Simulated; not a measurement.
Calculated with an electronic-structure code (gas phase, PBE0-D4/def2-TZVP geometries, no zero-point term in ΔE). CBS: MP2 limit from def2 TZ/QZ plus the TZ coupled-cluster correction, frozen cores. This one scheme is used for every species. Functionals use def2-TZVPP. Each species was taken in one conformer, which may not be the lowest.

Reaction (cleavage of the Si–Si bond): `C=C[SiH2][SiH3]` + `N[SiH](Cl)Cl` → `C=C[SiH2]N[SiH](Cl)Cl` + SiH₄

Task: Is it downhill or uphill in electronic energy at CCSD(T)/CBS, and by how much? (Best estimate.)

Result: the program gave: Downhill: ΔE = -15.1 kcal/mol.

Task: What do these levels give: ωB97X-V, ωB97M-V, r2SCAN, PBE0, SCS-MP2/def2-QZVPP, CCSD/CBS(def2)? (Estimate.)

Result: the program gave: ωB97X-V -14.5, ωB97M-V -16.1, r2SCAN -12.5, PBE0 -9.8, SCS-MP2/def2-QZVPP -17.1, CCSD/CBS(def2) -15.1 kcal/mol.

Largest T1 diagnostic among the species: 0.013.

The D4 term adds −3.4 kcal/mol with B3LYP and −2.0 kcal/mol with PBE0; it sums over pairs of atoms, weighted by their polarisabilities, and B3LYP, whose exchange is more repulsive, gets the larger term. From PBE to PBE0 (25 % exact exchange), in def2-TZVPP and without D4, ΔE moves by −1.6 kcal/mol.

B3LYP here is the variant with VWN-RPA as its local correlation; programs differ in this.

Wall times of runs on species here (5 to 14 atoms): PBE0-D4/def2-TZVPP single point (4 runs), 0.45 to 5.5 s each on 2 to 4 threads, plus one NVIDIA H100 GPU for one of the runs; PBE0-D4/def2-TZVP vibrational analysis (3 runs), 9 s to 1.8 min each on 2 to 4 threads. The processor was AMD EPYC 7R13 (where recorded). Some hosts and some GPUs were shared with other jobs. The program was a development build.
